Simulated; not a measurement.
The same group exchange along the group B, Al, In.

Computed with an electronic-structure code on PBE0-D4/def2-TZVP structures; ΔE is electronic, products minus reactants. CCSD(T)/CBS adds triple-zeta CCSD(T) − MP2 to the extrapolated MP2 energy (def2 sets, frozen cores). This one scheme is used for every species. Functionals use def2-TZVPP. Elements past krypton have def2 core potentials. For In outer-core shells are correlated without core-valence functions, which leaves a few kJ/mol of doubt a bond.

| reaction | RPA@PBE/def2-TZVPP (eV) | ωB97M-V (eV) | B97M-V (eV) | CCSD(T)/CBS(def2) (eV) |
| --- | --- | --- | --- | --- |
| `CB(Cl)Cl` + `C=C[SiH3]` → `CB([SiH3])Cl` + `C=CCl` | 1.65 | 1.72 | 1.69 | 1.69 |
| `[CH3][Al]([Cl])[Cl]` + `C=C[SiH3]` → `[CH3][Al]([SiH3])[Cl]` + `C=CCl` | 2.14 | 2.26 | 2.20 | 2.24 |
| `[CH3][In]([Cl])[Cl]` + `C=C[SiH3]` → `[CH3][In]([SiH3])[Cl]` + `C=CCl` | 1.41 | 1.45 | 1.47 | 1.47 |

Largest T1 diagnostic: 0.012, for `[CH3][In]([SiH3])[Cl]`.

Wall-clock times of runs on species here: PBE0-D4/def2-TZVP vibrational analysis (8 runs), 15 s to 7.9 min each. They ran on 2 to 4 threads of various Arm Neoverse and Intel Xeon processors (where recorded). Some shared hosts; development build.
